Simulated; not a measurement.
Input (B2PLYP/def2-TZVPD):

Input:
```yaml
crystal:
  periodic: [false, false, false]
  atoms:
    - {symbol: Ag, position_ang: [-0.00000000, -0.00000000, -0.34334467]}
    - {symbol: F, position_ang: [0.00000000, 0.00000000, 1.79302218]}
basis:
  gaussian:
    orbitals: def2-TZVPD
hamiltonian:
  xc: {name: B2PLYP}
total_charge: -1
magnetization: {spin_polarized: true, initial_magnetization: 1}
correlation: {electrons: outside_noble_gas}
```

Output:

```
WARN dft: RAYON_NUM_THREADS=1 ignored (pool sized by the plan → 1); use --threads N
Functional definition: B2PLYP
integrals: 0.04 GiB planned
649 factors; integrals over basis functions are off by at most 9.5e-4 eV
mean field: 0.29 GiB planned
mean field evaluation 1: about -6706.3317 eV, gradient 1.4e1 eV
mean field evaluation 2: about -6706.4139 eV, gradient 1.3e1 eV
mean field evaluation 4: about -6707.1356 eV, gradient 1.1e0 eV
mean field evaluation 8: about -6707.1801 eV, gradient 2.3e-1 eV
mean field evaluation 16: about -6707.1816 eV, gradient 3.1e-4 eV
mean field -6707.18159918 eV, -246.4843774787 hartree, gradient 5.6e-6 eV, S^2 0.752638; 0 other end points of the search recorded, 0 dependent functions left out
5 core orbitals not correlated
reference -6707.18170840 eV, -246.4843814928 hartree; 10, 9 occupied and 65, 66 virtual orbitals, 649 factors
second order -18.74722748 eV of doubles, -0.00000000 eV of singles
Total energy: -6712.24345982 eV, -246.6703974265 hartree
```
